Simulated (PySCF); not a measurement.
Al2(mu-Br)2(Me)4 (C4H12Al2Br2), SMILES [CH3][Al]([CH3])[Br].[CH3][Al]([CH3])[Br] (of the two monomers; the molecule is their bridged dimer), neutral, multiplicity 1.

The structure is a stationary point at PBE-D3(BJ)/def2-SVP. The isomer is the one that the SMILES or the coordinates give; other isomers of the formula were not compared.

Method: CAM-B3LYP/def2-SVP (PySCF).

Symmetry labels are those of the subgroup C2v that the program uses (full group C2v).

Computed valence orbital energies around the gap with their symmetry:
```
orbital  symmetry  energy (eV)
-------  --------  -----------
HOMO−7         A2       -11.16
HOMO−6         A1       -10.69
HOMO−5         B1       -10.48
HOMO−4         A1       -10.47
HOMO−3         B1       -10.08
HOMO−2         B2        -9.73
HOMO−1         B2        -9.33
HOMO           A1        -8.91
LUMO           B1         1.28
LUMO+1         A1         1.51
LUMO+2         B2         1.73
LUMO+3         A1         2.39
```
